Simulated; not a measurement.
CH5ClSeSi can be A, `ClC[SiH2][SeH]`, or B, `C[SiH](Cl)[SeH]`.

Calculated with an electronic-structure code (gas phase, PBE0-D4/def2-TZVP geometries, no zero-point term in ΔE). CCSD(T)/CBS is the MP2 limit (def2-TZVPP, def2-QZVPP) plus CCSD(T) − MP2 in def2-TZVPP, frozen cores. DFT in def2-TZVPP. B3LYP here is the variant with VWN-RPA as its local correlation; programs differ in this. For Se outer-core shells are correlated without core-valence functions, which leaves a few kJ/mol of doubt a bond. Scalar relativity is left out up to krypton. One conformer a species, not always the lowest.

A:

```xyz
9

Cl   -1.191    1.704    1.564
C    -0.050    1.133    0.313
Si   -0.103   -0.746    0.281
Se    1.352   -1.574   -1.268
H    -0.352    1.571   -0.639
H     0.943    1.505    0.567
H     0.368   -1.276    1.582
H    -1.489   -1.184   -0.004
H     0.522   -1.132   -2.396
```

B:

```xyz
9

C    -0.859   -0.756    0.352
Si    0.465    0.545    0.364
Cl    2.241   -0.361    0.887
Se    0.629    1.635   -1.621
H    -1.826   -0.304    0.121
H    -0.641   -1.518   -0.399
H    -0.916   -1.243    1.329
H     0.211    1.620    1.350
H     0.695    0.381   -2.384
```

Task: Which isomer does CCSD(T)/CBS put lower? Give the gap. (Best estimate.)

Result: the program gave: B, by 179.0 kJ/mol.

Task: Give E(B) − E(A) in kJ/mol with ωB97M-V, r2SCAN-D4, B2PLYP, B3LYP, B3LYP-D4, CCSD(T)/def2-TZVPP, CCSD/def2-TZVPP. (Best estimate.)

Result: The calculation gave: ωB97M-V -180.5, r2SCAN-D4 -182.7, B2PLYP -177.9, B3LYP -174.3, B3LYP-D4 -176.5, CCSD(T)/def2-TZVPP -176.3, CCSD/def2-TZVPP -177.1. None reverses the order clearly.

Largest T1 diagnostic: 0.009.

From PBE to PBE0 (25 % exact exchange), in def2-TZVPP and without D4, E(B) − E(A) moves by −4.9 kJ/mol.

Wall times of runs on species here (9 atoms): PBE0-D4/def2-TZVPP single point (2 runs), 2.1 to 3.4 s each; r2SCAN-D4/def2-TZVPP single point (2 runs), 2.3 to 5.5 s each; B3LYP-D4/def2-TZVPP single point (2 runs), 3 to 5.5 s each; MP2/def2-QZVPP single point (2 runs), 14 to 21 s each; PBE0-D4/def2-TZVP relaxation (2 runs), 17 to 28 s each; CCSD(T)/def2-TZVPP single point (2 runs), 53 s to 2.3 min each. They ran on 4 threads of Arm Neoverse V1 or Intel Xeon Platinum 8581C. The hosts were shared with other jobs. The program was a development build.
